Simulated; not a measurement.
Reactions of CH$_{5}$BF$_{2}$OSi (`BOC[SiH](F)F`).

Program: an electronic-structure code. Geometries: PBE0-D4/def2-TZVP. ΔE: electronic, gas phase. CBS: MP2 limit from def2 TZ/QZ plus the TZ coupled-cluster correction, frozen cores. This one scheme is used for every species. One conformer a species, not always the lowest.

| reaction | HF/CBS(def2) (kcal/mol) | CCSD/CBS(def2) (kcal/mol) | CCSD(T)/CBS(def2) (kcal/mol) |
| --- | --- | --- | --- |
| `BOC[SiH](F)F` + `C=C[SiH2]O` → `C=C[SiH2]O[SiH](F)F` + `BOC` | -43.5 | -38.9 | -38.2 |
| `BOC[SiH](F)F` + `CBCF` → `BC(F)BC` + `OC[SiH](F)F` | 35.1 | 31.9 | 31.7 |
| `BOC[SiH](F)F` + `C=C=N` → `C=C=N[SiH](F)F` + `BOC` | -26.1 | -22.1 | -21.7 |
| `BOC[SiH](F)F` + `CN[SiH2]N` → `BN[SiH2]NC` + `OC[SiH](F)F` | 4.1 | 2.3 | 2.1 |
| `BOC[SiH](F)F` + `C[Si](O)(O)O` → `BO[Si](C)(O)O` + `OC[SiH](F)F` | 2.4 | 3.3 | 3.5 |

Largest T1 diagnostic: 0.015, for `C=C=N`.

Wall-clock times of runs on species here: PBE0-D4/def2-TZVP vibrational analysis (7 runs), 15 s to 4 min each. They ran on 2 to 4 threads of various AMD EPYC, Arm Neoverse and Intel Xeon processors (where recorded). Some shared hosts; development build.
